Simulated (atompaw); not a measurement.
**Ra PAW (atompaw): all-electron and pseudo phase curves**

radium (Ra), PAW, made with atompaw 4.2.0.5 (PBEsol, scalar-relativistic). Core [Rn], reference 6d1 7s1 7p0. Waves: 7s (bound): rc 3.00 bohr; 7s channel at 3.05 Ry: rc 3.00 bohr; 7p (bound, empty): rc 3.00 bohr; 7p channel at 0.55 Ry: rc 3.00 bohr; 6d (bound): rc 3.00 bohr; 6d channel at 0.75 Ry: rc 3.00 bohr. Local part: bessel scheme, radius 2.50 bohr. Core correction: smooth core density matched at 2.90 bohr. Augmentation charge: sinc compensation charge, radius 2.65 bohr; PAW radius 3.00 bohr; waves and projectors: custom rrkj vanderbiltortho.

The phase is arctan(r·u′/u) with u = r·R(r), unwrapped; energies in Ry, scanned from -2 to 5 Ry. A pole is an energy at which the radial function vanishes at the test radius. The pseudo phase is shifted by a multiple of π to meet the all-electron one at the reference energy, and phase errors are pseudo minus all-electron; the curves can meet again beyond the range given. Levels narrower than the energy grid can be missing from the lists of poles.

Problem. For each channel, where are the poles, and over which energies does the pseudopotential scatter like the atom?

Solution.

```csv
channel,radius (bohr),reference energy (Ry),"poles, all-electron","poles, pseudo",unbroken range about the reference energy with phases within 0.05 rad,phase error 1 Ry above the reference energy (rad)
s,3.02,-0.23,3.42,3.42,the whole range,-0.020
p,3.02,-0.07,-0.73,"-0.73, 3.97",-1.2 to 1.7,-0.000
d,3.02,-0.08,1.47,1.47,below 3.5,-0.000
```

Note: ghost states, extra bound levels that the all-electron valence spectrum of the same l lacks: s at -41.9 eV, p at -16.4 eV. A true bound ghost makes a file unfit for plane-wave use.

Phases in the p channel:

```json
{"E (Ry)": "-2.00", "all-electron": "1.145", "pseudo": "1.120"}
{"E (Ry)": "-1.76", "all-electron": "0.975", "pseudo": "0.926"}
{"E (Ry)": "-1.52", "all-electron": "0.409", "pseudo": "0.264"}
{"E (Ry)": "-1.28", "all-electron": "-0.927", "pseudo": "-0.994"}
{"E (Ry)": "-1.04", "all-electron": "-1.391", "pseudo": "-1.401"}
{"E (Ry)": "-0.80", "all-electron": "-1.544", "pseudo": "-1.546"}
{"E (Ry)": "-0.56", "all-electron": "-1.623", "pseudo": "-1.624"}
{"E (Ry)": "-0.32", "all-electron": "-1.677", "pseudo": "-1.677"}
{"E (Ry)": "-0.08", "all-electron": "-1.721", "pseudo": "-1.721"}
{"E (Ry)": "0.16", "all-electron": "-1.762", "pseudo": "-1.762"}
{"E (Ry)": "0.40", "all-electron": "-1.806", "pseudo": "-1.806"}
{"E (Ry)": "0.64", "all-electron": "-1.856", "pseudo": "-1.856"}
{"E (Ry)": "0.88", "all-electron": "-1.921", "pseudo": "-1.921"}
{"E (Ry)": "1.12", "all-electron": "-2.013", "pseudo": "-2.014"}
{"E (Ry)": "1.36", "all-electron": "-2.155", "pseudo": "-2.161"}
{"E (Ry)": "1.60", "all-electron": "-2.406", "pseudo": "-2.429"}
{"E (Ry)": "1.84", "all-electron": "-2.870", "pseudo": "-2.949"}
{"E (Ry)": "2.08", "all-electron": "-3.511", "pseudo": "-3.639"}
{"E (Ry)": "2.32", "all-electron": "-3.978", "pseudo": "-4.089"}
{"E (Ry)": "2.56", "all-electron": "-4.229", "pseudo": "-4.319"}
{"E (Ry)": "2.80", "all-electron": "-4.370", "pseudo": "-4.449"}
{"E (Ry)": "3.04", "all-electron": "-4.458", "pseudo": "-4.533"}
{"E (Ry)": "3.28", "all-electron": "-4.519", "pseudo": "-4.593"}
{"E (Ry)": "3.52", "all-electron": "-4.563", "pseudo": "-4.640"}
{"E (Ry)": "3.76", "all-electron": "-4.597", "pseudo": "-4.680"}
{"E (Ry)": "4.00", "all-electron": "-4.624", "pseudo": "-4.716"}
{"E (Ry)": "4.24", "all-electron": "-4.646", "pseudo": "-4.752"}
{"E (Ry)": "4.48", "all-electron": "-4.665", "pseudo": "-4.791"}
{"E (Ry)": "4.72", "all-electron": "-4.683", "pseudo": "-4.836"}
{"E (Ry)": "4.96", "all-electron": "-4.698", "pseudo": "-4.895"}
```

Run time: the atompaw run behind this needed 10 s on one thread (processor not recorded).
